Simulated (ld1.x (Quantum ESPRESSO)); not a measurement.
Cutoff test, astatine, TM

```json
{"Element": "At (Z = 85)", "Generator": "ld1.x (Quantum ESPRESSO) 7.5", "Type": "norm-conserving Troullier–Martins (Kleinman–Bylander form)", "Functional": "PBE", "Relativity": "scalar-relativistic", "Frozen core": "[Xe] 4f14 5d10", "Valence charge": "7", "Reference configuration": "6s2 6p5", "Partial waves": "6s (bound): rc 1.65 bohr; 6p (bound): rc 2.35 bohr; 6d channel at 0.25 Ry: rc 2.25 bohr", "Local potential": "all-electron potential smoothed inside 1.25 bohr (lloc = -1)", "Core correction": "Bessel-smoothed model core inside 1.55 bohr"}
```

The pseudo-atom Hamiltonian at the reference potential is diagonalised in spherical Bessel functions j_l(qr) that vanish at 20 bohr, with q² up to the cutoff. All-electron valence levels (Ry): 6s -1.4240, 6p -0.4900.

Question: How do the lowest levels (Ry) of each channel move with the cutoff, and are there ghosts?

Answer:

| cutoff (Ry) | s #1 | s #2 | p #1 | p #2 | d #1 | d #2 | f #1 | f #2 | Σ f·Δε (mRy) |
| --- | --- | --- | --- | --- | --- | --- | --- | --- | --- |
| 8 | -2.3331 | -1.2741 | -0.4817 | 0.0251 | 0.0571 | 0.1273 | 0.1138 | 0.2365 | 341.1 |
| 15 | -8.4391 | -1.4020 | -0.4892 | 0.0249 | 0.0570 | 0.1268 | 0.1138 | 0.2363 | 48.1 |
| 25 | -14.8707 | -1.4138 | -3.6730 | -0.4893 | 0.0569 | 0.1267 | 0.1138 | 0.2362 | 24.0 |
| 40 | -18.1347 | -1.4230 | -6.6860 | -0.4900 | -0.2338 | 0.0580 | 0.1138 | 0.2362 | 2.2 |
| 55 | -18.7048 | -1.4234 | -7.6330 | -0.4900 | -0.6333 | 0.0576 | 0.1138 | 0.2361 | 1.2 |
| 80 | -18.8523 | -1.4239 | -7.9706 | -0.4900 | -0.7879 | 0.0576 | 0.1138 | 0.2361 | 0.2 |
| 400 | -18.8774 | -1.4240 | -8.0099 | -0.4900 | -0.8023 | 0.0576 | 0.1138 | 0.2361 | 0.0 |

Result: ghost states, extra bound levels that the all-electron valence spectrum of the same l lacks: s at -256.8 eV, p at -109.0 eV, d at -10.9 eV (a true bound ghost makes a file unfit for plane-wave use); 10 mRy is reached at 30 Ry and 1 mRy at 60 Ry.

1 of 7 tests not solved or not reliable.

Run time: the run behind this took 1.7 s of wall time on one thread (processor not recorded).
